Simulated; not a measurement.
Cost and result for the atomization energy of C7H12 (`CC1=CCCCC1`) (19 atoms, 19 bonds).

Z-matrix (Å, degrees):
```
C
C 1 1.494
H 1 1.096 2 110.9
H 1 1.096 2 111.0 3 118.1
H 1 1.091 2 111.8 3 -120.8
C 2 1.332 1 122.3 3 122.7
C 2 1.502 1 116.0 3 -57.2
C 6 1.497 2 124.4 1 -178.1
H 6 1.088 2 118.7 1 1.5
C 7 1.521 2 113.0 1 -165.8
H 7 1.096 2 109.0 1 -42.8
H 7 1.099 2 108.8 1 71.5
C 8 1.522 6 112.1 2 13.8
H 8 1.096 6 109.5 2 136.5
H 8 1.099 6 109.4 2 -108.5
H 10 1.094 7 110.2 2 -168.2
H 10 1.096 7 109.2 2 74.8
H 13 1.096 8 109.2 6 75.5
H 13 1.094 8 110.3 6 -167.4
```

Charge 0, multiplicity 1. The geometry is a stationary point of PBE0-D4/def2-TZVP. Program: an electronic-structure code. All runs use 2 threads of an AMD EPYC 7R13 on a shared host and a share of an NVIDIA H100 80 GB. Times are those of one run each, without the atoms' runs, and a repeat can differ threefold. Electronic energies, without spin–orbit coupling; frozen cores. CCSD(T)/CBS adds CCSD(T) − MP2 in def2-TZVPP to the MP2 limit, and its time is that of the two runs behind it. T1 = 0.010. B3LYP takes the VWN-RPA correlation (the form of Gaussian; ORCA's B3LYP/G).

CCSD(T)/CBS is a level of theory with its own doubt, some kJ/mol a heavy atom from the limit and from the frozen cores, so smaller differences don't rank the functionals.

| level | functions | wall time | atomization (kcal/mol) | difference from CCSD(T)/CBS | per bond |
| --- | --- | --- | --- | --- | --- |
| B2PLYP/def2-TZVPP | 385 | 9 s | 1900.2 | -15.7 | -0.8 |
| PBE-D4/def2-TZVPP (with forces) | 385 | 9.5 s | 1962.0 | 46.1 | 2.4 |
| PBE0-D4/def2-TZVPP | 385 | 9.5 s | 1939.6 | 23.7 | 1.2 |
| MP2/def2-QZVPP | 759 | 11 s | 1925.3 | 9.4 | 0.5 |
| ωB97M-V/def2-TZVPP (with forces) | 385 | 11 s | 1923.1 | 7.2 | 0.4 |
| r2SCAN-D4/def2-TZVPP (with forces) | 385 | 12 s | 1924.3 | 8.4 | 0.4 |
| ωB97X-V/def2-TZVPP | 385 | 13 s | 1920.4 | 4.5 | 0.2 |
| B3LYP-D4/def2-TZVPP (with forces) | 385 | 14 s | 1919.2 | 3.3 | 0.2 |
| CCSD(T)/def2-TZVPP | 385 | 17 s | 1876.5 | -39.4 | -2.1 |
| CCSD(T)/CBS(def2) | – | 27 s | 1915.9 | 0.0 | 0.0 |

From PBE to PBE0 (25 % exact exchange), in def2-TZVPP and without D4, the atomization energy moves by −20.8 kcal/mol: exact exchange takes away binding that semilocal exchange gives to molecules. In def2-TZVPP, CCSD(T) changes the Hartree–Fock value by +425.8 kcal/mol (the triples alone add +25.0 kcal/mol) and MP2 changes it by +451.6 kcal/mol; breaking electron pairs costs correlation energy, which Hartree–Fock lacks. The D4 term adds +16.5 kcal/mol with B3LYP and +8.8 kcal/mol with PBE0; it sums over pairs of atoms, weighted by their polarisabilities, and B3LYP, whose exchange is more repulsive, gets the larger term.
